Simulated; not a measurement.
Reactions of CH₈ClNSi₂ (`NC[SiH2][SiH2]Cl`).

Gas-phase electronic energies from the program, PBE0-D4/def2-TZVP geometries. CCSD(T)/CBS adds triple-zeta CCSD(T) − MP2 to the extrapolated MP2 energy (def2 sets, frozen cores). This one scheme is used for every species. Double bonds are as drawn, so ΔE can hold a change between cis and trans. Functionals use def2-TZVPP. Each species was taken in one conformer, which may not be the lowest. Close contacts that the SMILES don't draw, and that count in the energies: Cl···B 2.28 Å in `B[SiH2][SiH2]Cl`.

```tsv
reaction	CCSD(T)/CBS(def2) (eV)
`NC[SiH2][SiH2]Cl` + `CCO` → `[SiH3][SiH2]Cl` + `CCOCN`	0.27
`NC[SiH2][SiH2]Cl` + `NBO` → `NBO[SiH2]Cl` + `NC[SiH3]`	-1.09
`NC[SiH2][SiH2]Cl` + `C[SiH2]N` → `C[SiH2]N[SiH2]Cl` + `NC[SiH3]`	-0.81
`NC[SiH2][SiH2]Cl` + `FB[SiH3]` → `NC[SiH2]BF` + `[SiH3][SiH2]Cl`	?
`NC[SiH2][SiH2]Cl` + `C#C[SiH2]F` → `F[SiH2][SiH2]Cl` + `C#C[SiH2]CN`	?
`NC[SiH2][SiH2]Cl` + `BBN` → `B[SiH2][SiH2]Cl` + `NBCN`	?
`NC[SiH2][SiH2]Cl` + `NBO` → `NBOCN` + `[SiH3][SiH2]Cl`	0.54
`NC[SiH2][SiH2]Cl` + H–F → `NC[SiH2]F` + `[SiH3]Cl`	-1.39
`NC[SiH2][SiH2]Cl` + `F/C=C/[SiH3]` → `[SiH3]/C=C\[SiH2]Cl` + `NC[SiH2]F`	-2.06
`NC[SiH2][SiH2]Cl` + `C=CCN` → `C=CCN[SiH2]Cl` + `NC[SiH3]`	-0.78
```

(1) Fill in the missing values. (An estimate is asked.)

Largest T1 diagnostic: 0.014, for `FB[SiH3]`.

Answers

(1) The program gave: `NC[SiH2][SiH2]Cl` + `FB[SiH3]` → `NC[SiH2]BF` + `[SiH3][SiH2]Cl`: +0.02 eV; `NC[SiH2][SiH2]Cl` + `C#C[SiH2]F` → `F[SiH2][SiH2]Cl` + `C#C[SiH2]CN`: +0.10 eV; `NC[SiH2][SiH2]Cl` + `BBN` → `B[SiH2][SiH2]Cl` + `NBCN`: -0.06 eV.

Wall times of runs on species here (2 to 14 atoms): PBE0-D4/def2-TZVPP single point (25 runs), 0.15 to 17 s each on 2 to 4 threads, plus one NVIDIA H100 GPU for one of the runs; PBE0-D4/def2-TZVP vibrational analysis (19 runs), 1.2 s to 4.4 min each on 2 to 4 threads. They ran on various AMD EPYC, Arm Neoverse and Intel Xeon processors (where recorded). Some hosts and some GPUs were shared, and the program was a development build.
